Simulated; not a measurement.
Consider the ligand exchange at a B–S bond: `COB(O)S` + NH₃ → `COB(N)O` + H₂S.

Calculated with an electronic-structure code (gas phase, PBE0-D4/def2-TZVP geometries, no zero-point term in ΔE). CCSD(T)/CBS is the MP2 limit (def2-TZVPP, def2-QZVPP) plus CCSD(T) − MP2 in def2-TZVPP, frozen cores. This one scheme is used for every species. DFT in def2-TZVPP. B3LYP here is the variant with VWN-RPA as its local correlation; programs differ in this. Each species was taken in one conformer, which may not be the lowest.

`COB(O)S`:

```xyz
10

C    -1.390   -0.597    0.528
O    -0.211   -0.808   -0.220
B     0.743    0.149   -0.354
O     1.856   -0.116   -1.089
S     0.556    1.785    0.437
H    -1.977    0.228    0.113
H    -1.157   -0.377    1.574
H    -1.981   -1.511    0.482
H     1.834   -1.007   -1.450
H     1.726    2.253   -0.022
```

NH₃:

```xyz
4

N     0.001   -0.245    0.139
H     0.098   -0.380   -0.859
H    -0.859    0.269    0.287
H     0.760    0.356    0.433
```

`COB(N)O`:

Cartesian coordinates in Å:
```
C 0.966 -1.065 0.664
O -0.354 -0.902 0.215
B -0.772 0.289 -0.331
N 0.065 1.412 -0.481
O -2.076 0.378 -0.749
H 1.209 -0.359 1.467
H 1.069 -2.077 1.055
H 1.688 -0.935 -0.151
H 1.028 1.440 -0.206
H -0.278 2.265 -0.885
H -2.544 -0.445 -0.596
```

H₂S:

```xyz
3

S     0.203   -0.420    0.407
H     0.710    0.103   -0.719
H    -0.913    0.318    0.312
```

Question: Is it downhill or uphill in electronic energy at CCSD(T)/CBS, and by how much? (Best estimate.)

Answer: Computed: Downhill: ΔE = -0.29 eV.

Question: What do these levels give: r2SCAN-D4, PBE0-D4, B3LYP-D4, ωB97X-V, B2PLYP, B3LYP, MP2/def2-TZVPP, SCS-MP2/def2-TZVPP, HF/def2-QZVPP, MP2/def2-QZVPP, MP2/CBS(def2), CCSD/CBS(def2)? (Estimate.)

Answer: the program gave: r2SCAN-D4 -0.28, PBE0-D4 -0.28, B3LYP-D4 -0.32, ωB97X-V -0.31, B2PLYP -0.33, B3LYP -0.36, MP2/def2-TZVPP -0.26, SCS-MP2/def2-TZVPP -0.30, HF/def2-QZVPP -0.46, MP2/def2-QZVPP -0.26, MP2/CBS(def2) -0.25, CCSD/CBS(def2) -0.33 eV.

Largest T1 diagnostic among the species: 0.012.

From PBE to PBE0 (25 % exact exchange), in def2-TZVPP and without D4, ΔE moves by −0.04 eV. In def2-TZVPP, CCSD(T) changes the Hartree–Fock value by +0.15 eV (the triples alone add +0.04 eV) and MP2 changes it by +0.19 eV.

Wall-clock times of runs on species here (3 to 11 atoms): PBE0-D4/def2-TZVPP single point (4 runs), 0.25 to 4.3 s each on 2 to 4 threads; r2SCAN-D4/def2-TZVPP single point (4 runs), 0.45 to 6.5 s each on 2 to 4 threads; wB97X-V/def2-TZVPP single point (4 runs), 0.45 to 12 s each on 2 to 4 threads; PBE0-D4/def2-TZVP vibrational analysis (3 runs), 2.9 s to 1.9 min each on 2 to 4 threads; CCSD(T)/def2-QZVPP single point (3 runs), 8 to 25 s each on 2 threads, plus one NVIDIA H100 GPU for one of the runs; MP2/def2-QZVPP single point, 24 s on 4 threads. The processor was AMD EPYC 7R13 (where recorded). Some hosts and some GPUs were shared, and the program was a development build.
